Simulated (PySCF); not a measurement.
Input for PySCF:
```python
from pyscf import gto, scf, dft

mol = gto.Mole()
mol.atom = '''
    Ge   -0.00024667   -0.00711576    0.53700100
    Cl    1.14203502    1.43906514   -0.48590803
    Cl   -1.14157070   -1.42567077   -0.52491738
'''
mol.basis = 'aug-cc-pvdz'
mol.charge = 1
mol.spin = 1
mol.verbose = 4
mol.build()

mf = dft.UKS(mol)
mf.xc = 'b3lyp'
mf.kernel()
mf.analyze()
```

Problem. What does this run give for the total energy, nuclear repulsion energy, HOMO energy, number of basis functions, <S^2>?

Solution. 
```
Quantity                          Result
-------------------------  -------------
total energy               -2997.1785 Eh
nuclear repulsion energy     314.8987 Eh
HOMO energy                    -14.51 eV
number of basis functions             90
<S^2>                              0.755
```

These values belong to the state on which the SCF converged, which isn't shown to be the lowest.
